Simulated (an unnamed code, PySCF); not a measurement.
CH₃BCl₂S, singlet, geometry from GFN2-xTB. Base run: CASSCF(4,6)/STO-3G (PySCF).

The PySCF input:
```python
from pyscf import gto, scf, mcscf
import numpy

mol = gto.Mole()
mol.atom = '''
    B     0.016082    0.017057    0.389283
    Cl   -0.307772   -0.347060    2.048249
    Cl    1.148066    1.277998    0.012603
    S    -0.824341   -0.915724   -0.889049
    C    -0.169298   -0.183183   -2.430213
    H    -0.419724    0.871507   -2.462515
    H    -0.646479   -0.712607   -3.247214
    H     0.906037   -0.319441   -2.465101
'''
mol.basis = 'sto-3g'
mol.charge = 0
mol.spin = 0
mol.verbose = 3
mol.build()

mf = scf.RHF(mol)
mf.kernel()
mc = mcscf.CASSCF(mf, 6, 4)
mc.fix_spin_(ss=0.0)
mc.kernel()
occ = numpy.linalg.eigvalsh(mc.fcisolver.make_rdm1(mc.ci, mc.ncas, mc.nelecas))[::-1]
ss = mc.fcisolver.spin_square(mc.ci, mc.ncas, mc.nelecas)[0]
print('natural occupations', occ.round(4), ' <S^2>', round(ss, 4))
```

Programs used: unnamed code, PySCF; a row that names a program was run with it.

Variants of this job, named by their change:

```tsv
change	ΔE vs base (kcal/mol)	natural occupations	<S^2> of the state	outcome
base	0.000	1.97 1.97 0.03 0.03 0.00 0.00	0.00	converged
active space = 2 electrons, 4 orbitals	13.35	1.98 0.02 0.00 0.00	0.00	converged
active space = 8 electrons, 9 orbitals	-	-	-	not converged
active space = 2 electrons, 2 orbitals	[?]	[?]	0.00	converged
active space = 2 electrons, 3 orbitals	13.64	1.98 0.02 0.00	0.00	converged
fix_spin_ = off	0.000	1.97 1.97 0.03 0.03 0.00 0.00	0.00	converged
active space = 4 electrons, 3 orbitals	13.56	2.00 1.98 0.02	0.00	converged
code = unnamed	0.007	-	-	converged
correction = SC-NEVPT2	[?]	1.97 1.97 0.03 0.03 0.00 0.00	0.00	converged
orbitals = fixed (CASCI)	13.69	1.99 1.98 0.01 0.01 0.00 0.00	0.00	converged
start = MP2 natural orbitals	0.000	1.97 1.97 0.03 0.03 0.00 0.00	0.00	converged
```

Problem. Complete the blanks.

Solution. 
- active space = 2 electrons, 2 orbitals, ΔE vs base (kcal/mol): 17.11
- active space = 2 electrons, 2 orbitals, natural occupations: 1.98 0.02
- correction = SC-NEVPT2, ΔE vs base (kcal/mol): -65.6

Active orbitals are taken around the Fermi level unless the row says otherwise; CASSCF can end in different local minima, and two programs can end on different orbitals. State-averaged rows give the lowest state.
